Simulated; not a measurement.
Results of a calculation; reference values are marked as such.
The hassium ion Hs4+, configuration [Rn] 5f14 6d4 (the NIST ground configuration).

Level of theory: scalar-relativistic Kohn-Sham, PBE, spin-polarised, spherical densities, finite nucleus; open shells are filled with parallel spins first (spin-orbit coupling, left out, can overturn this in heavy ions); Fermi nuclear charge, rms radius 5.97 fm (estimated from 0.836 A^(1/3) + 0.57 fm) (a radial shooting solver on a logarithmic mesh with Libxc functionals).

Energy parts (eV):
part                       energy
total                 -1157075.68
kinetic                1486048.81
electron-nucleus      -3038626.37
Hartree                 412783.96
exchange-correlation    -17282.09

Orbitals (lengths in bohr, moments of r in powers of bohr; <r^-3> diverges for s and p1/2; r(max) is where P^2 peaks):
| orbital | occ. | eigenvalue (eV) | <r^4> | r(max) | <r> | <r^-3> |
|---|---|---|---|---|---|---|
| 1s up | 1 | -174168.1 | 7.843e-08 | 0.005804 | 0.01051 | - |
| 1s down | 1 | -174168.2 | 7.843e-08 | 0.005804 | 0.01051 | - |
| 2s up | 1 | -34860.27 | 9.793e-06 | 0.03683 | 0.04408 | - |
| 2s down | 1 | -34860.14 | 9.793e-06 | 0.03683 | 0.04408 | - |
| 2p up | 3 | -26871.34 | 0.00001107 | 0.03347 | 0.04359 | 97440 |
| 2p down | 3 | -26871.21 | 0.00001107 | 0.03347 | 0.04359 | 97440 |
| 3s up | 1 | -9272.939 | 0.0003466 | 0.1060 | 0.1147 | - |
| 3s down | 1 | -9272.895 | 0.0003466 | 0.1060 | 0.1147 | - |
| 3p up | 3 | -7128.830 | 0.0004873 | 0.1133 | 0.1231 | 25240 |
| 3p down | 3 | -7128.785 | 0.0004873 | 0.1133 | 0.1231 | 25240 |
| 3d up | 5 | -5722.329 | 0.0003890 | 0.09360 | 0.1133 | 2337 |
| 3d down | 5 | -5722.239 | 0.0003890 | 0.09360 | 0.1133 | 2337 |
| 4s up | 1 | -2618.564 | 0.006529 | 0.2348 | 0.2449 | - |
| 4s down | 1 | -2618.458 | 0.006529 | 0.2348 | 0.2449 | - |
| 4p up | 3 | -1923.536 | 0.01018 | 0.2598 | 0.2720 | 7201 |
| 4p down | 3 | -1923.442 | 0.01018 | 0.2598 | 0.2720 | 7201 |
| 4d up | 5 | -1387.722 | 0.01240 | 0.2623 | 0.2808 | 625.6 |
| 4d down | 5 | -1387.609 | 0.01240 | 0.2623 | 0.2808 | 625.6 |
| 4f up | 7 | -874.9894 | 0.01162 | 0.2220 | 0.2679 | 146.4 |
| 4f down | 7 | -874.8818 | 0.01162 | 0.2220 | 0.2679 | 146.4 |
| 5s up | 1 | -681.0860 | 0.09794 | 0.4707 | 0.4875 | - |
| 5s down | 1 | -680.8239 | 0.09797 | 0.4706 | 0.4875 | - |
| 5p up | 3 | -452.6296 | 0.1747 | 0.5346 | 0.5601 | 1990 |
| 5p down | 3 | -452.4071 | 0.1747 | 0.5347 | 0.5601 | 1989 |
| 5d up | 5 | -261.4048 | 0.3120 | 0.5902 | 0.6368 | 150.0 |
| 5d down | 5 | -261.1890 | 0.3106 | 0.5903 | 0.6365 | 150.0 |
| 5f up | 7 | -86.1492 | 0.9956 | 0.6694 | 0.8010 | 23.36 |
| 5f down | 7 | -85.5929 | 0.9513 | 0.6690 | 0.7951 | 23.60 |
| 6s up | 1 | -147.9739 | 1.932 | 0.9536 | 1.025 | - |
| 6s down | 1 | -146.7626 | 1.878 | 0.9507 | 1.019 | - |
| 6p up | 3 | -90.3775 | 4.814 | 1.160 | 1.279 | 358.6 |
| 6p down | 3 | -88.0468 | 4.664 | 1.151 | 1.267 | 370.7 |
| 6d up | 4 | -45.5214 | 18.26 | 1.520 | 1.752 | 16.80 |
| 6d down | 0 | -42.3939 | 18.77 | 1.506 | 1.756 | 17.09 |

The highest occupied level is 6d up at -45.521 eV. For comparison, the ionisation energy in NIST's Atomic Spectra Database is 51.2 eV (semi-empirical). In exact Kohn-Sham theory the highest level is minus the ionisation energy, but local and semilocal functionals leave it too shallow, through self-interaction and a potential that decays too fast; potentials with the right tail come closer. The density falls to 0.001 e/bohr^3 at r = 3.40 bohr. The spin density at the nucleus is -164.8 e/bohr^3 (1s -0.7, 2s -9.8, 3s 3.5, 4s 6.0, 5s 1.2, 6s -165.0).

The calculation behind this needed 0.54 s (wall time) on one thread (processor not recorded).
